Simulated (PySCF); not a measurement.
**How methods differ on the ionisation energy of Pu⁷⁶⁺**

Pu⁷⁶⁺ [Ar] (1S) → Pu⁷⁷⁺ [Ne] 3s2 3p5 (2P), as a difference of total energies. Calculation: PySCF 2.14, in an even-tempered Gaussian basis (16 s from 27 bohr⁻², ratio 2.5; 13 p from 35 bohr⁻², ratio 2.5; 4 d from 140 bohr⁻², ratio 2.7; 4 f from 210 bohr⁻², ratio 2.7); the spin-free X2C one-electron Hamiltonian (Gaussian nucleus). Correlated levels: outer shells: 1s2 frozen; virtual orbitals above 40 to 60 times the deepest correlated orbital energy dropped. The calculations carry no spin-orbit coupling.

```json
{"method": "UHF", "ionisation energy (eV)": "10566.3"}
{"method": "MP2 (outer shells)", "ionisation energy (eV)": "10567.6"}
{"method": "SCS-MP2 (outer shells)", "ionisation energy (eV)": "10567.4"}
{"method": "CCSD (outer shells)", "ionisation energy (eV)": "10567.5"}
{"method": "CCSD(T) (outer shells)", "ionisation energy (eV)": "10567.5"}
```

A first-order spin-orbit estimate (lowest level to lowest level, LS coupling) adds -333.1 eV.

Breit and QED terms and the two-electron picture change are absent.

For comparison: 10230 ± 110 eV (theoretical estimate listed by NIST; NIST Atomic Spectra Database, ionization energies).
